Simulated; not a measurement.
Reactions of HLiS, SMILES `[Li][SH]`.

Gas-phase electronic energies from the program, PBE0-D4/def2-TZVP geometries. CCSD(T)/CBS is the MP2 limit (def2-TZVPP, def2-QZVPP) plus CCSD(T) − MP2 in def2-TZVPP, frozen cores. This one scheme is used for every species, atoms too. DFT in def2-TZVPP. Open shells (•) are unrestricted, without spin–orbit coupling. Spin–orbit coupling would lower the free atoms: a little for S. Elements past krypton have def2 core potentials. For I, Li outer-core shells are correlated without core-valence functions, so the limit isn't a true one: a few kJ/mol of doubt a bond, and 10 to 20 or more in all where bonds break to atoms. One conformer a species, not always the lowest.

```csv
reaction,CCSD(T)/CBS(def2) (kJ/mol)
`[Li][SH]` + H₂O → `[Li][OH]` + H₂S,27
`[Li][SH]` + HI → `[Li][I]` + H₂S,-99
`[Li][SH]` + dimethylamine → `[Li][N](C)C` + H₂S,119
`[Li][SH]` + trimethylsilanol → `[Li][O][Si](C)(C)C` + H₂S,-12
`[Li][SH]` → Li• + `[SH]`•,?
`[Li][SH]` + H₂ → `[LiH]` + H₂S,?
`[Li][SH]` + H–F → `[Li][F]` + H₂S,-43
`[Li][SH]` → H• + Li• + S•,711
```

(1) Fill in the missing values. (Best estimate.)

Largest T1 diagnostic: 0.013, for `[Li][F]`.

Answers

(1) The program gave: `[Li][SH]` → Li• + `[SH]`•: +344.8 kJ/mol; `[Li][SH]` + H₂ → `[LiH]` + H₂S: +155.4 kJ/mol.

Wall times of runs on species here (2 to 15 atoms): PBE0-D4/def2-TZVPP single point (15 runs), 0.05 to 9 s each on 2 threads, plus one NVIDIA H100 GPU for one of the runs; MP2/def2-QZVPP single point (4 runs), 6.5 to 13 s each on 2 threads, plus one NVIDIA H100 GPU for 2 of the runs. The processor was AMD EPYC 7R13 (where recorded). Some hosts and some GPUs were shared, so the times are rough. The program was a development build.
